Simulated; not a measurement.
[W(SCN)(CO)5]- (WC₆SNO₅⁻), relaxed as a singlet with RKS PBE-D4/def2-SVP, starting from the GFN2-xTB geometry. Force threshold 0.03 eV/Å.

In the def2 sets W takes a core potential; there is no spin–orbit coupling. The relaxation made no stability test and no search for a lower SCF solution.

Start:

```xyz
14

W    -0.006    0.408    0.040
S    -1.954   -1.405    0.230
C    -0.921   -2.647   -0.082
N    -0.255   -3.569   -0.295
C     1.416    1.759   -0.096
O     2.240    2.566   -0.173
C     0.584   -0.484   -1.648
O     0.914   -0.976   -2.626
C    -0.688    1.217    1.726
O    -1.088    1.687    2.693
C     1.165   -0.812    1.106
O     1.836   -1.495    1.731
C    -1.260    1.546   -1.005
O    -1.985    2.206   -1.601
```

| step | energy (eV) | largest force component (eV/Å) | SCF passes |
| --- | --- | --- | --- |
| 1 | -30574.8996 | 2.531 | 29 |
| 2 | -30575.3673 | 0.480 | 30 |
| 3 | -30575.3860 | 0.298 | 24 |
| 4 | -30575.3905 | 0.136 | 24 |
| 5 | -30575.3915 | 0.028 | 24 |

Force components are those of the run's own axes.

End:

```xyz
14

W     0.016    0.442    0.042
S    -1.870   -1.420    0.220
C    -1.044   -2.855   -0.089
N    -0.506   -3.891   -0.301
C     1.416    1.849   -0.088
O     2.250    2.676   -0.168
C     0.657   -0.456   -1.705
O     1.008   -0.953   -2.697
C    -0.705    1.265    1.782
O    -1.114    1.737    2.768
C     1.263   -0.786    1.143
O     1.962   -1.468    1.775
C    -1.296    1.599   -1.035
O    -2.038    2.262   -1.646
```

By distances, no bond broke or formed. The bond that changes most is W1–C7, from 2.00 to 2.07 Å (atoms count from 1).

No frequencies were taken in this run, so the end may be a saddle point.

It took 21 s on 4 threads of Arm Neoverse V1 on a shared host.
